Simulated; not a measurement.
# Abstraction of Br: BHBr2 + C2H3O → BHBr + C2H3BrO

Species: BHBr2 `BrBBr`, singlet; C2H3O `C[C]=O`, doublet; BHBr `[BH]Br`, doublet; C2H3BrO (acetyl bromide) `CC(=O)Br`, singlet. A radical takes Br: the energy is the difference in strength between the B–Br bond broken and the C–Br bond made.

Shapes, held fixed at every level: PBE0-D4/def2-TZVP. Programs: an electronic-structure code. The zero-point and thermal change to 298 K, harmonic and unscaled (PBE0-D4/def2-TZVP), is -1.4 kJ/mol.

| level | kind | ΔH(298 K) (kJ/mol) | less CCSD(T)/def2-TZVPP |
| --- | --- | --- | --- |
| MP2/def2-TZVPP | perturbation theory | +140.4 | -2.9 |
| HF/def2-SVP | Hartree–Fock | +153.0 | +9.7 |
| HF/def2-TZVPP | Hartree–Fock | +146.0 | +2.7 |
| PBE-D4/def2-TZVPP | GGA | +128.0 | -15.3 |
| B3LYP-D4/def2-TZVPP | global hybrid | +137.6 | -5.7 |
| wB97X-V/def2-TZVPP | range-separated hybrid | +147.5 | +4.2 |
| CCSD(T)/def2-TZVPP | coupled cluster or CI | +143.3 | 0.0 |

The highest level, CCSD(T)/def2-TZVPP, gives ΔH(298 K) = +143.3 kJ/mol; the levels span +128.0 to +153.0. The column of differences is taken from that level and isn't an error. No measured value is set beside it here. Open shells run unrestricted. Relativity is left out for Br. Outer-core shells of Br are correlated in most correlated rows, in sets that cover them unevenly.

Cost: 24 timed runs behind this (inputs of 3 to 7 atoms) needed 0.75 to 48 s of wall time each (median 3.2 s), on 2 to 4 threads of Arm Neoverse V1 or Intel Xeon Platinum 8375C (where recorded). Some hosts were shared, so the times are rough. The program was a development build.
